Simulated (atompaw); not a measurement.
Pseudopotential generation for Ce: PAW (atompaw), LDA (PW92), scalar-relativistic.

atompaw 4.2.0.5 input, output lines left out:

```
Ce 58
LDA-PW scalarrelativistic loggrid 2001 logderivrange -3 5 201
6 6 5 4 0 0
6 0 1
6 1 0
5 2 1
4 3 1
0 0 0
c
c
c
c
c
v
c
c
c
c
v
c
c
v
v
3
3.00 2.95 2.75 2.75
y
0.25
n
y
0.15
n
y
3.75
n
y
1.1
n
custom rrkj gramschmidtortho besselshape
4 0 vpsmatchnc
3.00
3.00
3.00
3.00
3.00
3.00
1.40
1.40
```

All-electron outer shells of the reference configuration (LDA (PW92), scalar-relativistic, ld1.x):

```
shell  level (eV)  outermost node (bohr)  outermost maximum (bohr)
   5s      -46.71                   0.75                      1.37
   5p      -29.25                   0.81                      1.53
   4f      -11.59                      –                      0.71
   5d       -8.75                   0.92                      2.15
   6s       -8.75                   1.80                      3.50
   6p       -5.61                   2.12                      4.38
```

(1) Is a potential produced?

## Answers

(1) No. atompaw 4.2.0.5 stopped with "atompaw: The overlap operator has at least one negative eigenvalue!": the overlap operator built from these waves and projectors is not positive definite.

The atompaw run behind this lasted 14 s of wall time on one thread (processor not recorded).
